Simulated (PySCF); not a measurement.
Work out the structure from these simulated measurements.

Formula: C5H10OSi2.

| Property | Result |
| --- | --- |
| 1H NMR | chemical shifts (computed TMS as zero) by class: 6.69 (1 H), 6.44 (1 H), 6.42 (1 H), 4.94 (2 H), 4.68 (2 H), 0.34 (3 H) ppm [GIAO PBE0/pcSseg-1] |
| Dipole | 2.15 D [PBE0/pcSseg-1] |
| 13C NMR | chemical shifts (computed TMS as zero) by class: 172.0 (1 C), 145.8 (1 C), 141.1 (1 C), 0.3 (1 C), -9.9 (1 C) ppm [GIAO PBE0/pcSseg-1] |
| Rotational structure | rotational constants A, B, C: 1.367, 1.121, 0.821 GHz [GFN2-xTB] |
| NMR, other nuclei | isotropic shieldings of nuclei other than C and H, by class: 71 (1 O), 386 (1 Si), 393 (1 Si) ppm [GIAO PBE0/pcSseg-1] |

Electronic properties: PySCF, gas phase, density fitting. Levels stand in brackets. One conformer (not necessarily the lowest) at the GFN2-xTB geometry, without solvent, vibrations or thermal averaging. Each NMR value is the plain mean over a class of atoms that symmetry, rotation or inversion makes alike.

Q: What is the compound? Reason from the data.

A: Numbering: `[CH2:1]=[CH:2][SiH2:3][C:4](=[C:5]=[O:6])[SiH2:7][CH3:8]`. Its formula, C5H10OSi2, gives 3 degrees of unsaturation: 0 rings and 3 π bonds in the structure found. 5 carbons fall into 5 classes; from least to most shielded: central carbon of a ketene [C5] (172.0 ppm), terminal =CH2 carbon [C1] (145.8 ppm), alkene CH carbon [C2] (141.1 ppm), Si-methyl carbon [C8] (0.3 ppm), outer carbon of cumulated double bonds [C4] (-9.9 ppm). Hydrogen classes from least to most shielded: 1 H on a terminal =CH2 carbon, C1 (6.69 ppm), 1 H on an alkene CH carbon, C2 (6.44 ppm), 1 H on a terminal =CH2 carbon, C1 (6.42 ppm), 2 H on an SiH2 silicon, Si3 (4.94 ppm), 2 H on an SiH2 silicon, Si7 (4.68 ppm), 3 H on an Si-methyl carbon, C8 (0.34 ppm). The other shieldings belong to: 71 ppm, oxygen bonded to C [O6]; 386 ppm, SiH2 silicon [Si7]; 393 ppm, SiH2 silicon [Si3]. The optimised geometry has point group C1 and is an asymmetric top. Structure: `C=C[SiH2]C(=C=O)[SiH2]C`. Computed isomers that give other values at the same levels: `C=CCC(=C=O)[SiH2][SiH3]` (13C chemical shifts (computed TMS as zero) by class: 183.2 (1 C), 149.3 (1 C), 124.1 (1 C), 34.0 (1 C), 7.2 (1 C) ppm); `CC#C[Si@@H]1CC[SiH2]O1` (13C chemical shifts (computed TMS as zero) by class: 112.0 (1 C), 86.7 (1 C), 11.9 (1 C), 8.5 (1 C), 5.8 (1 C) ppm); `C#C[SiH2][C@H]1CCO[SiH2]1` (13C chemical shifts (computed TMS as zero) by class: 104.2 (1 C), 87.6 (1 C), 73.4 (1 C), 33.5 (1 C), 11.4 (1 C) ppm). The assignments are read from this structure; whether some other isomer fits the data as well wasn't checked.

The values belong to the conformer `[CH2:1]=[CH:2][SiH2:3][C:4](=[C:5]=[O:6])[SiH2:7][CH3:8]`: C1–C2–Si3–C4 19°, C2–Si3–C4–C5 -105°, Si3–C4–Si7–C8 -87°.

Run times: 4 timed runs behind this (PBE0/pcSseg-1 NMR shielding; inputs of 18 atoms) took 62 to 81 s of wall time each, on one thread of Arm Neoverse N1. The hosts were shared, so the times are rough.
